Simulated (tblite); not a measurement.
Species: C₅H₁₀OSi.
Z-matrix (Å and degrees, GFN2-xTB geometry), rows numbered from 1:
```
C 
C   1  1.3314
O   2  1.3725  1  125.54
C   3  1.4025  2  118.11  1     0.16
C   2  1.4660  1  123.88  3  -177.50
C   5  1.5394  2  117.79  1  -142.45
Si  6  1.8730  5   67.01  2  -108.91
H   1  1.0737  2  119.85  3   179.93
H   1  1.0740  2  123.81  3    -0.04
H   4  1.0893  3  106.12  2   179.54
H   4  1.0950  3  111.40  2    60.67
H   4  1.0954  3  111.42  2   -61.38
H   5  1.0822  2  112.91  1    -3.55
H   6  1.0801  5  114.99  7   113.32
H   6  1.0813  5  114.95  7  -114.36
H   7  1.4545  5  115.75  6   104.05
H   7  1.4470  5  119.05  6  -106.06
```

Level: GFN2-xTB in tblite, geometry and Hessian alike; calculated harmonic values, unscaled, isolated species. Against measured fundamentals such values can be off by several per cent, at times by over 20. Modes of hydrogen on silicon can be 10 to 20 % off. One conformer, not necessarily the lowest.

Harmonic wavenumbers (cm⁻¹): 61.9, 93.9, 136.0, 226.3, 234.7, 323.7, 377.9, 410.2, 468.7, 534.0, 561.8, 587.0, 668.8, 698.7, 728.7, 742.7, 755.5, 796.9, 847.3, 923.7, 944.0, 1014.6, 1044.2, 1104.6, 1110.5, 1126.8, 1165.5, 1249.7, 1289.8, 1398.3, 1420.6, 1427.7, 1470.4, 1492.6, 1695.3, 2335.7, 2402.5, 2924.1, 2942.1, 3018.9, 3047.4, 3060.2, 3083.9, 3134.5, 3157.7.

A = 3796, B = 1494, C = 1276 MHz; mass 114.050 u (most abundant isotopes); point group C1, symmetry number 1.

Q: Zero-point energy?

A: Half the sum of the wavenumbers: 29120 cm⁻¹ = 83.26 kcal/mol.

Q: Entropy at 350 K, 1 bar (ideal gas, RRHO, classical rotation)?

A: Translation 40.93, rotation 28.66, vibration 27.53: S = 97.1 cal/(mol K).

Q: And Cp and H(350 K) − H(0)?

A: Cp = 40.23 cal/(mol K), of which vibrations give 32.28 (their classical limit is 45 R = 89.4); H(350 K) − H(0) = 8.13 kcal/mol without the zero-point energy, 5.35 from vibrations.

Q: What must be added to the electronic energy to get the Gibbs energy at 350 K and 1 bar?

A: ZPE + [H(350 K) − H(0)] − T·S = 83.26 + 8.13 − 33.99 = 57.40 kcal/mol.

Q: Which modes carry the vibrational entropy at 350 K?

A: 61.9 cm⁻¹: 4.71; 93.9 cm⁻¹: 3.89; 136.0 cm⁻¹: 3.17; 226.3 cm⁻¹: 2.20; 234.7 cm⁻¹: 2.13; 323.7 cm⁻¹: 1.56 cal/(mol K); the other 39 give 9.86 together.

Q: Blend soft modes into free rotors: weight 1/[1 + (100 cm⁻¹/ν̃)⁴] for the oscillator and the rest for a rotor with moment μB/(μ + B), μ = h/(8π²ν), B = 10⁻⁴⁴ kg m². What vibrational entropy results?

A: 25.91 cal/(mol K) in place of 27.53, which changes −T·S at 350 K by +0.57 kcal/mol.

Hindered rotation and anharmonicity are outside this model. Other conformers, if any are populated, would add a mixing term that is left out. The structure is chiral; the term R ln 2 for an equal mix with its mirror image is left out.

The run took 0.57 s wall on one thread, Arm Neoverse V1 (aarch64) (shared host). The figure is for the frequency step alone.
